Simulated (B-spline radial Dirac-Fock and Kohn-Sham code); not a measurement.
Subshell cross sections of Mg⁴⁺, photon energy 230 eV

System: the Mg⁴⁺ ion, configuration [He] 2s2 2p4.

Input of the calculation (task.json; shells as n, l, electrons):

```json
{"items": [{
  "Z": 12,
  "q": 4,
  "cfg": [[1, 0, 2], [2, 0, 2], [2, 1, 4]],
  "A": 24,
  "rrms": 3.057,
  "do": ["binding", "quiet", "photo", "scan"],
  "hv": [31.9, 39.7, 45.7, 58.6, 74.4, 76.9, 77.4, 230.0, 381.0, 485.0, 561.0, 954.0, 1240.0, 1420.0, 1440.0, 2180.0, 2210.0, 6380.0, 30100.0, 58800.0, 86600.0, 87200.0, 105000.0, 125000.0]
}]}
```

Command: `python xray_run.py task.json out`

These are calculated numbers from a radial B-spline solver; the model is the independent-particle Dirac-Slater model, thresholds from Dirac-Fock. The asymmetry parameter β is from the dipole term alone. Kinetic energies are from the vacuum level. Open shells are spread statistically over j, without multiplet splitting.

```csv
subshell,electrons,binding (eV),kinetic (eV),σ (kb),β
2s,2,178.5,51.50,370,2.00
2p1/2,1.33,144.7,85.33,349,1.48
2p3/2,2.67,144.3,85.69,?,?
```

Question: What are σ and β for 2p3/2?

Answer: σ = 694 kb, the largest of all subshells and 49 % of the total, and β = 1.48.

Run: 1.7 s of CPU time on 1 thread of Neoverse-N1 (shared host), peak memory 0.31 GiB.
